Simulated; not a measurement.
A set of 12 reactions (isomerisation), with CCSD(T)/CBS values in kJ/mol:

```tsv
reaction	ΔE
`S=C=[N][GeH3]` → `S=[C]1[NH][GeH2]1`	157.2
`OB/C=N/CS` → `CC(=N)SBO`	-122.3
`BCC=O` → `BC(C)=O`	4.7
`C1=NCOC1` → `COC1=NC1`	139.5
`FC1C[SiH2]S1` → `C[Si]1(F)CS1`	-219.1
`N[SiH]1[SiH2]CS1` → `N=C([SiH3])S[SiH3]`	179.2
`CC1[SiH2]S1` → `C1CS[SiH2]1`	-30.7
`C=C(C)C=O` → `C=C/C=C\O`	42.0
`C=CC1(C)CO1` → `C=C(C=O)CC`	-103.1
`O[SiH2][SiH](S)Cl` → `[SiH3]O[SiH](S)Cl`	-126.3
`C[SiH2]N[SiH2]Cl` → `NC([SiH3])[SiH2]Cl`	219.1
`[OH][GeH]1[CH2][SiH2]1` → `[SiH3][CH]1[O][GeH2]1`	100.0
```

Computed with an electronic-structure code on PBE0-D4/def2-TZVP structures; ΔE is electronic, products minus reactants. CCSD(T)/CBS is the MP2 limit (def2-TZVPP, def2-QZVPP) plus CCSD(T) − MP2 in def2-TZVPP, frozen cores. This one scheme is used for every species. Double bonds are as drawn, so ΔE can hold a change between cis and trans. Functionals use def2-TZVPP. B3LYP here is the variant with VWN-RPA as its local correlation; programs differ in this. For Ge outer-core shells are correlated without core-valence functions, which leaves a few kJ/mol of doubt a bond. Scalar relativity is left out up to krypton. Each species was taken in one conformer, which may not be the lowest. Close contacts that the SMILES don't draw, and that count in the energies: O···B 1.75 Å in `BC(C)=O`.

(1) Give the mean, mean absolute and largest difference (level minus CCSD(T)/CBS, kJ/mol) for: PBE-D4, B3LYP-D4, ωB97X-V, B2PLYP, r2SCAN, PBE0, B3LYP, CCSD/def2-TZVPP, CCSD(T)/def2-TZVPP, HF/def2-QZVPP, SCS-MP2/def2-QZVPP, HF/CBS(def2), MP2/CBS(def2), CCSD/CBS(def2). (Best estimate.)

The largest T1 diagnostic in the set is 0.017, for `BC(C)=O` (customary mark 0.02).

CCSD(T)/CBS is a level of theory with its own doubt, and the functionals carry their triple-zeta basis error, so these figures describe this set and don't rank the functionals.

Answers

(1) The calculation gave: 
| level | mean | mean absolute | largest |
| --- | --- | --- | --- |
| PBE-D4 | -3.2 | 11.8 | 29.4 |
| B3LYP-D4 | -2.5 | 5.1 | -18.9 |
| ωB97X-V | 2.1 | 4.9 | 13.9 |
| B2PLYP | -1.4 | 5.2 | 13.2 |
| r2SCAN | -2.5 | 5.2 | -14.5 |
| PBE0 | 1.6 | 7.8 | 18.6 |
| B3LYP | -1.9 | 5.7 | -18.7 |
| CCSD/def2-TZVPP | 2.0 | 4.7 | 16.2 |
| CCSD(T)/def2-TZVPP | 0.0 | 3.5 | 10.3 |
| HF/def2-QZVPP | 6.1 | 18.7 | 57.1 |
| SCS-MP2/def2-QZVPP | -0.1 | 5.9 | 17.2 |
| HF/CBS(def2) | 6.1 | 18.7 | 57.0 |
| MP2/CBS(def2) | -0.3 | 5.7 | 12.2 |
| CCSD/CBS(def2) | 2.0 | 3.2 | 5.9 |

Wall-clock times of runs on species here (7 to 14 atoms): PBE-D4/def2-TZVPP single point (24 runs), 1.9 to 4 s each on 2 to 4 threads; B3LYP-D4/def2-TZVPP single point (24 runs), 2.6 to 8 s each on 2 to 4 threads; wB97X-V/def2-TZVPP single point (24 runs), 4.4 to 13 s each on 2 to 4 threads; PBE0-D4/def2-TZVP relaxation (24 runs), 20 s to 4.2 min each on 2 to 4 threads, plus one NVIDIA H100 GPU for one of the runs; CCSD(T)/def2-QZVPP single point (2 runs), 33 to 53 s each on one NVIDIA H100 GPU, with 2 threads; PBE0-D4/def2-TZVP vibrational analysis (11 runs), 78 s to 4.1 min each on 2 to 4 threads. They ran on various AMD EPYC, Arm Neoverse and Intel Xeon processors. The hosts and some GPUs were shared, so the times are rough. The program was a development build.
